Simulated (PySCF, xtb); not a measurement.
CH₆AlOP, SMILES [PH2][Al]([OH])[CH3].

GFN2-xTB (xtb 6.7.1) at its own geometry gives an orbital gap of 3.45 eV and a dipole moment of 1.93 D.

Geometry: r2SCAN-D4/def2-SVP. The values are those of a single conformer.

### Question
What does PBE/def2-TZVP run with PySCF give? (The exact figures need the calculation; the answer reports its results.)

### Answer
gap 4.77 eV (levels -5.94 and -1.17 eV), dipole 0.60 D.
